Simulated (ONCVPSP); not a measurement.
Configuration tests for Fm (Z = 100) (ONCV)

- Element: Fm (Z = 100)
- Generator: ONCVPSP 4.0.1
- Type: optimised norm-conserving Vanderbilt (ONCV)
- Functional: PBEsol
- Relativity: scalar-relativistic
- Frozen core: [Xe] 4f14 5d10
- Valence charge: 22
- Reference configuration: 5f12 6s2 6p6 7s1.5 (charge +0.5)
- Partial waves: 6s+7s: rc 1.85 bohr, ncon 3, nbas 6, qcut 5.5 1/bohr, 2 projectors; 6p: rc 2.25 bohr, ncon 5, nbas 9, qcut 5.5 1/bohr, 3 projectors, debl 3.1 Ha; d scattering state at 0.27 Ha: rc 1.70 bohr, ncon 4, nbas 7, qcut 5.4 1/bohr, 3 projectors, debl 2.6 Ha; 5f: rc 1.50 bohr, ncon 4, nbas 8, qcut 12.2 1/bohr, 3 projectors, debl 1 Ha
- Local potential: polynomial inside 1.40 bohr (lpopt 4, dvloc0 0 Ha)
- Core correction: polynomial model core, fcfact 0.3

In the d channel the program set the typed energies aside and used 0.050, 2.650, 5.250 Ha.

Energies are relative to the spin-unpolarised reference configuration 5f12 6s2 6p6 7s1.5; without spin polarisation the order of configurations can differ from experiment.

```
valence configuration  charge  ΔE all-electron (eV)  error AE − PS (meV)
     5f12 6s2 6p6 7s2       0                -2.692                 +2.1
 5f12 6s2 6p6 6d1 7s1       0                 0.860                 -5.1
```

Question: What are ΔE and the potential's error for 5f12 6s2 6p6 7s1?

Answer: ΔE = 4.063 eV all-electron; the error (AE − PS) is -3.1 meV.

Question: What are ΔE and the potential's error for 5f12 6s2 6p6 7s0?

Answer: ΔE = 16.601 eV all-electron; the error (AE − PS) is -12 meV.

Note: ghosts flagged at negative energy: d at -85.6 eV; GHOST(+) flagged for s at 123.8 eV, p at 354.3 eV. A true bound ghost makes a file unfit for plane-wave use.

Cost: the ONCVPSP run behind this needed 17 s of wall time on one thread (processor not recorded).
